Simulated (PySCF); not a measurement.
HNP, charge +1, singlet, geometry from GFN2-xTB; PySCF with HF/aug-cc-pVDZ, IEF-PCM(water).

A correct input:

PySCF was given this input:
```python
from pyscf import gto, scf, solvent

mol = gto.Mole()
mol.atom = '''
    N    -0.000000   -0.000000   -0.904238
    P     0.000000    0.000000    0.549084
    H    -0.000000   -0.000000   -1.906591
'''
mol.basis = 'aug-cc-pvdz'
mol.charge = 1
mol.spin = 0
mol.verbose = 4
mol.build()

mf = scf.RHF(mol)
mf = mf.PCM()
mf.with_solvent.method = 'IEF-PCM'
mf.with_solvent.eps = 78.3553
mf.kernel()
```

It converges to -395.58239 Eh.

Edit:
```diff
 mf.with_solvent.method = 'IEF-PCM'
-mf.with_solvent.eps = 78.3553
+mf.with_solvent.eps = 'water'
 mf.kernel()
```

Problem. What happens when this is run?

Solution. Eps was given the solvent's name. The program stops before any SCF cycle: `TypeError: unsupported operand type(s) for -: 'str' and 'float'`.

Edit:
```diff
 mf = mf.PCM()
-mf.with_solvent.method = 'IEF-PCM'
+mf.with_solvent.method = 'IEFPCM-SMD'
 mf.with_solvent.eps = 78.3553
```

Problem. What happens when this is run?

Solution. The model's name is misspelt. The program stops before any SCF cycle: `RuntimeError: Unknown implicit solvent model: IEFPCM-SMD`.
